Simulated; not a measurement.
PBE against PBE0 for [trisilane]+, multiplicity 2. Each level is taken at its own relaxed geometries (where no basis is named, def2-TZVP; DFT functionals carry a dispersion term only where D3 is named).

The structure compared is the lowest at PBE0 among those that both levels reach and that pass the checks made (modes over 15 cm⁻¹, clear bonding, no singlet with degenerate open orbitals and, where defined, T1 under 0.022 for singlets or 0.03 for open shells and <S²> within 0.1 of the pure value). Its geometry at PBE0:

```xyz
11

Si     1.4890     0.8507    -0.0855
Si     0.2556    -1.2675    -0.1441
Si    -1.6959     0.1758     0.2022
H      2.8136     0.2408     0.2069
H      1.3256     1.4022    -1.4446
H      0.9494     1.6878     1.0044
H      0.4992    -2.1646     1.0048
H      0.3240    -1.9187    -1.4690
H     -1.5658     1.3696    -0.6566
H     -1.6972     0.4402     1.6542
H     -2.6976    -0.8159    -0.2725
```
Charge +1, spin multiplicity 2.

```json
[
 {"quantity": "C2v saddle (mode on H atoms) above the C2 minimum (kcal/mol)", "PBE": "0.1", "PBE0": "0.2", "PBE − PBE0": "-0.1"},
 {"quantity": "Cs saddle (mode on H atoms) above the C2 minimum (kcal/mol)", "PBE": "0.4", "PBE0": "0.4", "PBE − PBE0": "-0.1"},
 {"quantity": "mean Si–H bond (Å)", "PBE": "1.490", "PBE0": "1.479", "PBE − PBE0": "+0.010"},
 {"quantity": "mean Si–Si bond (Å)", "PBE": "2.454", "PBE0": "2.452", "PBE − PBE0": "+0.002"},
 {"quantity": "highest mode (cm⁻¹)", "PBE": "2245", "PBE0": "2308", "PBE − PBE0": "-63"},
 {"quantity": "harmonic zero-point energy (kcal/mol)", "PBE": "39.08", "PBE0": "40.49", "PBE − PBE0": "-1.41"}
]
```

Energy differences are electronic, without zero-point terms. The ab initio and DFT runs are unrestricted. Only some starts were tried; other isomers or loose complexes may lie lower. Modes are matched by rank, not by symmetry. 

PBE0 is itself an approximate functional, so these are differences between two approximations. Differences are taken before rounding.
Like structures have the same bonds, angles within 12° and torsions within 30°; open shells and d-metal species must also agree within 0.045 Å and 12 % in the top mode, and such a diatomic may not be both longer by over 0.015 Å and stiffer by over 3 % at one level, to screen out the grossest mismatches of electronic state.
Bonds are judged by distance (1.2 times the sum of covalent radii, 1.32 for bridging hydrogen, 1.5 where pieces are held stiffly; atoms across a flat four-ring of two O, N, S or halogen bridges, and doubly bridged s-block atoms, are not joined).
